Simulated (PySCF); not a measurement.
## TDDFT excited states: C6H5Cl

C6H5Cl.
InChI=1S/C6H5Cl/c1-2-3-4-5-6-7/h4-6H,1H2/b6-5-

Method used: TDDFT PBE0/def2-SVPD, vertical, gas phase, core orbitals frozen in the response (PySCF). Geometry: GFN2-xTB, one conformer, isolated molecule. Torsions of this conformer, `[CH2:1]=[C:2]=[C:3]=[CH:4]/[CH:5]=[CH:6]\[Cl:7]`: C3–C4–C5–C6 180°.

```tsv
state	E (eV)	λ (nm)	f	|μ| (D)	symmetry	main configurations (H = HOMO, L = LUMO)
S1	3.84	322.7	0.0001	0.07	–	H-1→L (99%)
S2	4.27	290.3	0.896	7.44	A′	H→L (95%)
S3	5.51	225.0	0.053	1.59	A′	H-2→L (81%), H→L+2 (15%)
S4	5.59	221.7	0.0002	0.10	–	H→L+1 (90%)
S5	5.84	212.4	0.0000	0.00	–	H-3→L (97%)
S6	6.06	204.4	0.0000	0.02	–	H→L+3 (89%)
```

Triplets, Tamm–Dancoff:

```json
{"state": "T1", "E (eV)": "2.04", "λ (nm)": "606.8", "main configurations (H = HOMO, L = LUMO)": "H→L (95%)"}
{"state": "T2", "E (eV)": "3.54", "λ (nm)": "350.7", "main configurations (H = HOMO, L = LUMO)": "H-1→L (98%)"}
```

The lowest singlet lies at 3.84 eV (323 nm, ultraviolet) and is dark (f under 0.0005); its leading configuration is HOMO-1→LUMO (99%). The strongest level in the table is S2 at 4.27 eV (290 nm, f = 0.896). Löwdin shares by element: HOMO carbon 63% or more (atoms not listed hold the other 37%); LUMO carbon 66% or more (atoms not listed hold the other 34%). Weighted by f, the mean energy of these states is 4.34 eV. The listed states span 2.22 eV, and the widest gap between neighbours is 1.24 eV (S2 to S3). Of the 6 states listed, 2 reach f = 0.01 and 4 stay under 0.0005. No computed singlet lies in the visible range (380 to 750 nm); the lowest, at 323 nm, stands 0.58 eV above its violet end (3.26 eV); a Tamm–Dancoff triplet lies at 607 nm, without intensity as long as spin–orbit coupling is left out. Symmetry labels in Cs follow from the direction of the transition dipole and are given only for states with f of 0.002 or more. The window holds the lowest 6 singlets.

Hardware: one thread, Arm Neoverse V2 (aarch64), no GPU, shared host. Cost: 16 s of wall time, 0.85 GiB resident at most.
